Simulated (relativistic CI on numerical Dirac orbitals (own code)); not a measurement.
## Inner-shell lines of Ir XLVI

Calculated at this level of theory: Dirac-Coulomb-Breit CI, separate exchange-only KLI orbitals for each configuration, model QED (radiative potential, 1s self-energy scaled to tabulated hydrogen-like ionisation energies), unscaled Slater integrals (own radial code, finite nucleus).

Configurations in the expansion (outside the closed core 1s2 2p6 3s2 3p6 3d10): 2s2 4s2 4p2, 2s 4s2 4p3, 2s 4s2 4p2 5p, 2s 4s 4p3 5p, 2s 4s 4p4, 2s2 4s 4p3. Levels of other configurations are missing.

The table holds the strongest lines. The upper levels have an inner-shell vacancy. Auger decay, open to those above the ionisation limit, is not computed, and radiative decays to configurations outside the model are missing too. Absolute energies can be off by a few tenths of a per cent, so close lines can change order. LS names give the leading component, which can be well under half, for lower levels too. Brackets number the levels in order of energy.

```csv
λ (Å),Upper,Lower,A (s⁻¹),gA (s⁻¹)
0.936295,2s 4s2 4p3 3S°_1 [19],2s2 4s2 4p2 3P_2 [5],1.31e+14,3.92e+14
0.936234,2s 4s2 4p3 3P°_2 [16],2s2 4s2 4p2 1D_2 [3],8.98e+13,4.49e+14
0.936111,2s 4s2 4p3 1P°_1 [17],2s2 4s2 4p2 1D_2 [3],1.63e+14,4.90e+14
0.935982,2s 4s2 4p3 3D°_3 [20],2s2 4s2 4p2 3P_2 [5],1.21e+14,8.50e+14
0.935879,2s 4s2 4p3 3P°_2 [16],2s2 4s2 4p2 3P_1 [2],9.10e+13,4.55e+14
0.927971,2s 4s 4p4 5P_3 [24],2s2 4s 4p3 3P°_2 [4],5.96e+13,4.17e+14
0.927773,2s 4s2 4p3 1P°_1 [17],2s2 4s2 4p2 3P_0 [1],1.78e+14,5.35e+14
0.927673,2s 4s2 4p3 3S°_1 [19],2s2 4s2 4p2 3P_1 [2],2.19e+14,6.56e+14
0.927587,2s 4s2 4p3 1D°_2 [21],2s2 4s2 4p2 1D_2 [3],2.23e+14,1.11e+15
0.927569,2s 4s 4p4 3D_1 [27],2s2 4s 4p3 3D°_1 [6],2.45e+14,7.35e+14
0.927516,2s 4s 4p4 3P_2 [25],2s2 4s 4p3 3P°_2 [4],2.09e+14,1.04e+15
0.927245,2s 4s2 4p3 3P°_2 [30],2s2 4s2 4p2 3P_2 [5],1.42e+14,7.09e+14
0.927138,2s 4s2 4p3 1P°_1 [31],2s2 4s2 4p2 3P_2 [5],2.17e+14,6.51e+14
0.926576,2s 4s 4p4 3S_1 [26],2s2 4s 4p3 3P°_2 [4],1.16e+14,3.48e+14
0.870186,2s 4s2 4p2 5p 3D°_3 [50],2s2 4s2 4p2 1D_2 [3],5.11e+13,3.57e+14
0.869751,2s 4s2 4p2 5p 3D°_3 [77],2s2 4s2 4p2 3P_2 [5],5.26e+13,3.68e+14
0.866929,2s 4s 4p3 5p 5P_3 [84],2s2 4s 4p3 3P°_2 [4],6.24e+13,4.37e+14
0.866693,2s 4s2 4p2 5p 3D°_2 [56],2s2 4s2 4p2 3P_1 [2],7.71e+13,3.85e+14
0.866679,2s 4s2 4p2 5p 1F°_3 [62],2s2 4s2 4p2 1D_2 [3],7.34e+13,5.14e+14
0.866487,2s 4s2 4p2 5p 3D°_3 [100],2s2 4s2 4p2 3P_2 [5],5.94e+13,4.16e+14
```

The run behind this took 0.35 s on one thread (processor not recorded).
